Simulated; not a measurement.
Correlation energies from several functionals, in hartree. Species: Zr17+ [Ar] 3d5; Ag [Kr] 4d10 5s1; Si2+ [Ne] 3s2; Rg [Rn] 5f14 6d10 7s1. All-electron calculation, non-relativistic Kohn-Sham, LDA (Slater exchange, Perdew-Wang correlation), spin-polarised, spherical densities, point nucleus. Program: a radial shooting solver on a logarithmic mesh with Libxc functionals. Every spin shell is full or empty, so the densities are truly spherical. Functionals are evaluated on that one density, not self-consistently.

| functional | Zr17+ | Ag | Si2+ | Rg |
|---|---|---|---|---|
| PW92 | -2.4291 | -4.4411 | -0.96731 | -12.087 |
| VWN5 | -2.4398 | -4.4608 | -0.97194 | -12.133 |
| PZ | -2.4177 | -4.4386 | -0.96508 | -12.103 |
| Wigner | -1.1766 | -2.4924 | -0.62340 | -6.0215 |
| Chachiyo | -2.3904 | -4.3808 | -0.94999 | -11.967 |
| PBE | -1.1485 | -2.4714 | -0.43236 | -7.3482 |
| LYP | -1.1603 | -2.3654 | -0.49764 | -6.1987 |
| P86 | -1.3801 | -2.8005 | -0.49407 | -8.2103 |
| PW91 | -1.2861 | -2.6694 | -0.47919 | -7.8476 |
| AM05 | -2.2412 | -4.1324 | -0.87089 | -11.469 |
| OP (B88) | -1.1495 | -2.2946 | -0.47886 | -6.1185 |
| TPSS | -1.1536 | -2.4723 | -0.43710 | -7.3415 |
| revTPSS | -1.1663 | -2.5033 | -0.44941 | -7.3920 |
| SCAN | -1.1372 | -2.4770 | -0.43794 | -7.4040 |
| B95 | -1.5148 | -2.9947 | -0.51690 | -9.1893 |

Timing: 4 timed runs behind this took 0.17 to 0.53 s of wall time each, on one thread (processor not recorded).
